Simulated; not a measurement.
Neutral rutherfordium inside a hard spherical wall (all orbitals vanish at R), configuration held at [Rn] 5f14 6d2 7s2 and not refilled when levels cross. Calculated with a radial shooting solver on a logarithmic mesh with Libxc functionals: scalar-relativistic Kohn-Sham, LDA (Slater exchange, VWN5 correlation), spin-polarised, spherical densities, point nucleus; open shells are filled with parallel spins first (spin-orbit coupling, left out, can overturn this in heavy ions). Eigenvalues in eV for spin up, with the zero of energy where the potential of the charges vanishes at infinity; a dash marks a level that is unbound or too diffuse for the functional's potential to be trusted. A positive occupied level is held by the wall or, in an anion where self-interaction has pushed it up, behind a barrier. The pressure on the wall is -dE/dV.

R (bohr)  E (hartree)  kinetic (hartree)    e(6p)    e(5f)   e(7s)   e(6d)  e(7p, empty)  e(7d, empty)  pressure (GPa)
free      -38506.3354          48566.078  -33.747  -17.473  -6.363  -2.633        -1.392             -               0
12        -38506.3353          48566.079  -33.732  -17.457  -6.353  -2.620        -1.340         1.972         0.00181
10        -38506.3345          48566.086  -33.668  -17.391  -6.308  -2.564        -1.190         3.018          0.0213
6         -38506.2677          48566.505  -31.853  -15.497  -4.716  -0.881         2.156        12.413            4.95
5         -38506.1229          48567.224  -29.895  -13.404  -2.351   1.196         6.515        21.172            23.2
4         -38505.6122          48569.486  -26.034   -9.128   4.287   6.059        17.903        40.411             138
3.5       -38504.8998          48572.577  -22.445   -5.060  12.190  11.137        30.548        59.349             397
2.5       -38498.6061          48599.129   -1.907   16.755  65.608  41.274        105.39        157.29            5700
1.5       -38420.0238          48884.383   165.01   137.53  462.10  263.33        576.85        690.54          269000

Time and hardware: 9 timed runs behind this needed 0.39 to 0.48 s of wall time each (median 0.43 s), on one thread (processor not recorded).
